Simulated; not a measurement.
All-electron atom: Co3+ in [Ar] 3d6. All-electron calculation, scalar-relativistic Kohn-Sham, MS2 meta-GGA, spin-unpolarised, spherical densities, finite nucleus; meta-GGA in the generalised Kohn-Sham scheme; Fermi nuclear charge, rms radius 3.7875 fm. Program: a radial shooting solver on a logarithmic mesh with Libxc functionals.

Normalised radial functions P(r) = r R(r), r in bohr:

r             1s
0.002775  0.7499
0.003613  0.9497
0.004743  1.2027
0.006176  1.4989
0.008042  1.8465
0.01047   2.2405
0.01374   2.6786
0.0179    3.1036
0.0233    3.4777
0.03059   3.7365
0.03983   3.7828
0.05186   3.5588
0.06808   3.0248
0.08864   2.2798
0.1154    1.4657
0.1503    0.7676
0.1973    0.3007
0.2569    0.0859
0.3345    0.0156
0.4391    0.0015
0.5717    0.0001
0.7444    0.0000
0.9771    0.0000
1.272     0.0000
1.657     0.0000
2.157     0.0000
2.832     0.0000
3.687     0.0000
4.801     0.0000
6.302     0.0000
8.206     0.0000

1s: eigenvalue -7648.4 eV, 0 radial nodes, <r> = 0.0561 bohr, 90 % of the charge inside 0.100 bohr.

The calculation behind this took 0.09 s (wall time) on one thread (processor not recorded).
